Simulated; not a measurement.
`[AlH2][CH2][CH2][GeH3]`. Charge 0, multiplicity 1.

```xyz
13

Al   -0.460   -0.922   -2.361
C     0.315   -0.005   -0.808
C    -0.445   -0.159    0.512
Ge    0.407    0.794    2.002
H     0.244   -0.815   -3.784
H    -1.793   -1.775   -2.202
H     0.425    1.056   -1.072
H     1.351   -0.358   -0.701
H    -1.471    0.211    0.423
H    -0.534   -1.211    0.797
H     0.495    2.297    1.669
H     1.839    0.261    2.202
H    -0.373    0.626    3.322
```

Task: What are the harmonic wavenumbers in cm⁻¹ at PBE0-D4/def2-TZVP (finite differences of forces, unscaled)? (Best estimate.)

Result: the program gave: 50, 85, 123, 128, 181, 443, 454, 476, 534, 621, 653, 695, 787, 791, 832, 883, 885, 1030, 1058, 1125, 1244, 1291, 1427, 1449, 1903, 1909, 2131, 2137, 2137, 3006, 3039, 3055, 3100.

Task: Is this a minimum?

Result: Yes, all 33 modes are real.

Task: Give the ideal-gas thermochemistry at 298.15 K and 1 bar (rigid rotor, harmonic oscillator; point group Cs, symmetry number 1).

Result: Zero-point energy 237.2 kJ/mol; H(298) − E = 261.3 kJ/mol; entropy 377.0 J/(mol·K), of which translation 169.8, rotation 114.4, vibration 92.7; G(298) − E = 148.9 kJ/mol. Modes under 100 cm⁻¹ are hindered rotations or soft bends, so the harmonic entropy is rough.

Task: And at 400, 500, 600, 800 and 1000 K?

Result: 
```tsv
T (K)	H − E (kJ/mol)	S (J/mol/K)	G − E (kJ/mol)
400	275.6	417.9	108.4
500	292.0	454.5	64.8
600	310.5	488.0	17.6
800	352.1	547.7	-86.1
1000	398.4	599.3	-200.9
```

Task: Rotational constants (cm⁻¹)?

Result: 0.6326, 0.03175, 0.03092.

Wall times of runs on this molecule (13 atoms): PBE0-D4/def2-TZVP relaxation, 60 s; PBE0-D4/def2-TZVP vibrational analysis, 3.7 min. They ran on 4 threads of Arm Neoverse V1 (where recorded). Some hosts were shared, and the program was a development build.
